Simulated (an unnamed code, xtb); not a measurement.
**CHBFO: which of two structures lies lower**

Structure I: a doublet given by its coordinates. Structure II: `O=B[CH]F`, a doublet. Both are isolated molecules in the gas phase, relaxed with r2SCAN-D4/def2-SVP; the shapes shown needn't be the lowest conformers.

I (Å):

```xyz
5

C     0.7650   -0.5260    0.9640
B    -0.2273   -0.1808   -0.1135
F    -0.0748    0.9250   -0.8521
O     1.4735   -0.8756    1.8137
H    -1.1415   -0.9537   -0.2549
```

Close contacts (Å): C1–B2 1.50, C1–O4 1.16, B2–F3 1.34, B2–H5 1.21.

II (Å):

```xyz
5

C     0.5627    0.8305   -1.0631
B     1.7120    0.8272   -0.0846
F     0.6249    0.0716   -2.1539
O     2.6145    0.8518    0.7249
H    -0.3599    1.4137   -0.9736
```

Which of the two would you expect CCSD(T)/def2-SVP + ΔMP2/def2-TZVPP electronic energies to favour?

Structure I; the calculation gives E(II) − E(I) = +0.642 eV.

The same difference at several levels:

```tsv
level	geometry	E(II) − E(I) (eV)	departure from the last row (eV)	job, with rough time for the two
GFN2-xTB	GFN2-xTB	+0.120	−0.522	optimisation
HF/STO-3G	GFN2-xTB	−0.297	−0.939	single point, 2.4 s
r2SCAN-D4/def2-SVP//GFN2-xTB	GFN2-xTB	+0.561	−0.081	single point, 9.9 s
r2SCAN-D4/def2-SVP	r2SCAN-D4/def2-SVP	+0.581	−0.061	optimisation, 2.9 min
HF/def2-SVP	r2SCAN-D4/def2-SVP	+0.486	−0.156	part of the CCSD(T) run
MP2/def2-SVP	r2SCAN-D4/def2-SVP	+0.568	−0.074	part of the CCSD(T) run
CCSD(T)/def2-SVP	r2SCAN-D4/def2-SVP	+0.568	−0.073	single point
CCSD(T)/def2-SVP + ΔMP2/def2-TZVPP	r2SCAN-D4/def2-SVP	+0.642		single point, 43 s
```

HF/STO-3G puts the two in the other order. The largest departure from CCSD(T)/def2-SVP + ΔMP2/def2-TZVPP is that of HF/STO-3G, 0.939 eV. The last row adds to CCSD(T) the change of the MP2 difference between the two basis sets, here +0.073 eV.

With harmonic frequencies from r2SCAN-D4/def2-SVP (ideal gas, rigid rotor, one conformer each, 298.15 K, 1 atm): on the last row, ΔE + ΔZPE = +0.683, ΔH = +0.681, ΔG = +0.684 eV.

Open shells are spin-unrestricted. The correlated steps freeze 4 core orbitals. Run with the unnamed code, xtb 6.7.1; the last row on 1 thread of AMD EPYC (Zen 3) on a shared host.
